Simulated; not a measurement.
Results of a calculation; reference values are marked as such.
All-electron atom: Fr- in [Rn] 7s2. Code: a radial shooting solver on a logarithmic mesh with Libxc functionals. Model: scalar-relativistic Kohn-Sham, LDA (Slater exchange, VWN5 correlation), spin-unpolarised, spherical densities, finite nucleus; Fermi nuclear charge, rms radius 5.6951 fm; hard spherical wall at 6 bohr.

Radial electron density D(r) = 4 pi r^2 rho(r):

```
   r/bohr * D(r) (the largest magnitude, 168, reaches the edge; | marks zero)
 0.001873 |           *
 0.002498 |                *
 0.003359 |                      *
 0.004515 |                             *
 0.006071 |                                   *
 0.008097 |                                       *
  0.01089 |                                       *
  0.01464 |                                    *
  0.01952 |                                   *
  0.02625 |                                       *
  0.03529 |                                                 *
  0.04706 |                                                      *
  0.06328 |                                               *
  0.08507 |                                           *
   0.1144 |                                                  *
   0.1526 |                                               *
   0.2051 |                               *
   0.2758 |                                 *
   0.3678 |                                 *
   0.4945 |                 *
   0.6648 |          *
   0.8867 |        *
    1.192 |    *
    1.603 |  *
    2.155 | *
    2.874 |*
    3.864 *
    5.195 *
```

D(r) has 4 maxima, at r = 0.00958, 0.0459, 0.127, 0.321 bohr, and minima at 0.0189, 0.0811, 0.228 bohr, inside which lie 1.86, 10.91, 30.04 electrons.

Run time: the run behind this took 0.09 s of wall time on one thread (processor not recorded).
